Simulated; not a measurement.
Reactions of `[OH][Ga]([F])[CH2]Br`.

Computed with an electronic-structure code on PBE0-D4/def2-TZVP structures; ΔE is electronic, products minus reactants. CCSD(T)/CBS adds triple-zeta CCSD(T) − MP2 to the extrapolated MP2 energy (def2 sets, frozen cores). This one scheme is used for every species, atoms too. For atomizations the MP2-based limit and the directly extrapolated one differ by several kJ/mol either way, and by 10 to 25 for some Ge, Se and Sn compounds, so smaller differences from it don't rank the levels. Open shells (•) are unrestricted, without spin–orbit coupling. Spin–orbit coupling would lower the free atoms: a little for C, F, O; clearly for Br, Ga. For Br, Ga, Ge outer-core shells are correlated without core-valence functions, so the limit isn't a true one: a few kJ/mol of doubt a bond, and 10 to 20 or more in all where bonds break to atoms. Scalar relativity is left out up to krypton. One conformer a species, not always the lowest.

Question: Order these by ΔE at CCSD(T)/CBS, lowest first. (Estimate.)
A. `[OH][Ga]([F])[CH2]Br` + GeH₄ → `[GeH3][CH2]Br` + `[OH][GaH][F]`
B. `[OH][Ga]([F])[CH2]Br` + `CC` → `C[CH2][Ga]([OH])[F]` + `CBr`
C. `[OH][Ga]([F])[CH2]Br` + H₂S → `[OH][Ga]([F])[SH]` + `CBr`
D. `[OH][Ga]([F])[CH2]Br` + `O[SiH3]` → `[OH][Ga]([F])[O][SiH3]` + `CBr`
E. `[OH][Ga]([F])[CH2]Br` → `[CH2]Br`• + `[OH][Ga][F]`•
F. `[OH][Ga]([F])[CH2]Br` → `[CH2]` (triplet) + `[OH][Ga]([F])[Br]`
G. `[OH][Ga]([F])[CH2]Br` → Br• + C• + F• + Ga• + 3 H• + O•
H. `[OH][Ga]([F])[CH2]Br` + `CNC` → `C[N](C)[Ga]([OH])[F]` + `CBr`

Answer: C (-0.99 eV), D (-0.74 eV), H (-0.51 eV), B (-0.01 eV), A (+0.09 eV), F (+3.06 eV), E (+3.41 eV), G (+28.40 eV).

Largest T1 diagnostic: 0.018, for `[OH][Ga][F]`•.

Wall-clock times of runs on species here (3 to 13 atoms): PBE0-D4/def2-TZVP relaxation (17 runs), 0.6 s to 3 min each on 2 to 4 threads, plus one NVIDIA H100 GPU for one of the runs; PBE0-D4/def2-TZVP vibrational analysis (15 runs), 1.9 s to 3 min each on 2 to 4 threads. They ran on various AMD EPYC, Arm Neoverse and Intel Xeon processors (where recorded). Some hosts and some GPUs were shared with other jobs. The program was a development build.
